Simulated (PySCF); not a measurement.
Intended: C2H5NO, charge +1, doublet, at a GFN2-xTB geometry (a state made from the parent by changing its charge; the spin is typed, not shown lowest), PBE0/6-31G, IEF-PCM(water) run with PySCF.

Here is a job for PySCF.
```python
from pyscf import gto, scf, dft, solvent

mol = gto.Mole()
mol.atom = '''
    C    -1.194592   -0.316296   -0.610601
    C     0.118665    0.058956    0.137013
    N     1.255977   -0.073158   -0.483040
    O    -0.166682    0.436085    1.246436
    H    -1.120780   -1.379002   -0.852796
    H    -1.259697    0.347853   -1.475539
    H    -2.073074   -0.159509    0.020132
    H     2.121460    0.168506   -0.005977
    H     1.329269   -0.410381   -1.434502
'''
mol.basis = '6-31g'
mol.charge = 1
mol.spin = 1
mol.verbose = 4
mol.build()

mf = dft.UKS(mol)
mf.xc = 'pbe0'
mf.PCM()
mf.kernel()
```

Output, abridged:

```
PySCF version 2.14.0

[INPUT] verbose = 4
[INPUT] num. atoms = 9
[INPUT] num. electrons = 31
[INPUT] charge = 1
[INPUT] spin (= nelec alpha-beta = 2S) = 1
[INPUT] symmetry False subgroup None
[INPUT] Mole.unit = angstrom
[INPUT] Symbol           X                Y                Z      unit          X                Y                Z       unit  Magmom
[INPUT]  1 C     -1.194592000000  -0.316296000000  -0.610601000000 AA   -2.257451710596  -0.597712814295  -1.153868661386 Bohr   0.0
[INPUT]  2 C      0.118665000000   0.058956000000   0.137013000000 AA    0.224244350572   0.111410693400   0.258917045505 Bohr   0.0
[INPUT]  3 N      1.255977000000  -0.073158000000  -0.483040000000 AA    2.373452548753  -0.138248583821  -0.912813307210 Bohr   0.0
[INPUT]  4 O     -0.166682000000   0.436085000000   1.246436000000 AA   -0.314983329895   0.824081217031   2.355422671798 Bohr   0.0
[INPUT]  5 H     -1.120780000000  -1.379002000000  -0.852796000000 AA   -2.117967245890  -2.605936105227  -1.611550880125 Bohr   0.0
[INPUT]  6 H     -1.259697000000   0.347853000000  -1.475539000000 AA   -2.380482329936   0.657346901608  -2.788364596115 Bohr   0.0
[INPUT]  7 H     -2.073074000000  -0.159509000000   0.020132000000 AA   -3.917542095957  -0.301428324403   0.038043966340 Bohr   0.0
[INPUT]  8 H      2.121460000000   0.168506000000  -0.005977000000 AA    4.008978384220   0.318430190346  -0.011294893047 Bohr   0.0
[INPUT]  9 H      1.329269000000  -0.410381000000  -1.434502000000 AA    2.511954355874  -0.775507696725  -2.710815905141 Bohr   0.0

nuclear repulsion = 122.828294947718
number of shells = 30
number of NR pGTOs = 108
number of NR cGTOs = 46
basis = 6-31g
ecp = {}

******** <class 'pyscf.dft.uks.UKS'> ********
method = UKS
initial guess = minao
damping factor = 0
level_shift factor = 0
DIIS = <class 'pyscf.scf.diis.CDIIS'>
diis_start_cycle = 1
diis_space = 8
diis_damp = 0
SCF conv_tol = 1e-09
SCF conv_tol_grad = None
SCF max_cycles = 50
direct_scf = True
direct_scf_tol = 1e-13
number electrons alpha = 16  beta = 15
XC library pyscf.dft.libxc version 7.1.2
    S. Lehtola, C. Steigemann, M. J. T. Oliveira, and M. A. L. Marques,  SoftwareX 7, 1–5 (2018)
XC functionals = pbe0
    C. Adamo and V. Barone,  J. Chem. Phys. 110, 6158 (1999)
    M. Ernzerhof and G. E. Scuseria,  J. Chem. Phys. 110, 5029 (1999)
radial grids:
    Treutler-Ahlrichs [JCP 102, 346 (1995); DOI:10.1063/1.469408] (M4) radial grids

becke partition: Becke, JCP 88, 2547 (1988); DOI:10.1063/1.454033
pruning grids: <function nwchem_prune>
grids dens level: 3
symmetrized grids: False
atomic radii adjust function: <function treutler_atomic_radii_adjust>
small_rho_cutoff = 0
Set gradient conv threshold to 3.16228e-05
tot grids = 105264
init E= -209.451940156268

cycle= 1 E= -208.264419550421  delta_E= 1.19  |g|= 0.663  |ddm|= 2.05
cycle= 2 E= -206.726610120144  delta_E= 1.54  |g|= 1.96  |ddm|= 3.49
cycle= 3 E= -208.476210958875  delta_E= -1.75  |g|= 0.395  |ddm|= 2.73
cycle= 4 E= -208.533480635969  delta_E= -0.0573  |g|= 0.244  |ddm|= 0.419
cycle= 5 E= -208.556112650595  delta_E= -0.0226  |g|= 0.0888  |ddm|= 0.197
cycle= 6 E= -208.560428158814  delta_E= -0.00432  |g|= 0.0113  |ddm|= 0.131
cycle= 7 E= -208.560517678827  delta_E= -8.95e-05  |g|= 0.00678  |ddm|= 0.0152
cycle= 8 E= -208.560558076476  delta_E= -4.04e-05  |g|= 0.00219  |ddm|= 0.00962
cycle= 9 E= -208.560565754489  delta_E= -7.68e-06  |g|= 0.00237  |ddm|= 0.00667
cycle= 10 E= -208.560569375202  delta_E= -3.62e-06  |g|= 0.00031  |ddm|= 0.00378
cycle= 11 E= -208.560569502953  delta_E= -1.28e-07  |g|= 9.59e-05  |ddm|= 0.000887
cycle= 12 E= -208.560569512608  delta_E= -9.65e-09  |g|= 1.62e-05  |ddm|= 0.000224
cycle= 13 E= -208.560569512924  delta_E= -3.16e-10  |g|= 3.94e-06  |ddm|= 4.36e-05
Extra cycle  E= -208.560569512943  delta_E= -1.89e-11  |g|= 3.55e-06  |ddm|= 9.64e-06
converged SCF energy = -208.560569512943  <S^2> = 0.75492906  2S+1 = 2.004923
```

Task: Diagnose this run.

Result: mf.PCM() returns a new object, which wasn't kept. The run ends without an error, but with the wrong result: -208.56057 Eh against -208.66733 Eh for the correct input (67.0 kcal/mol). Mend: mf = mf.PCM().
```diff
 mf.xc = 'pbe0'
-mf.PCM()
+mf = mf.PCM()
+mf.with_solvent.method = 'IEF-PCM'
+mf.with_solvent.eps = 78.3553
 mf.kernel()
```
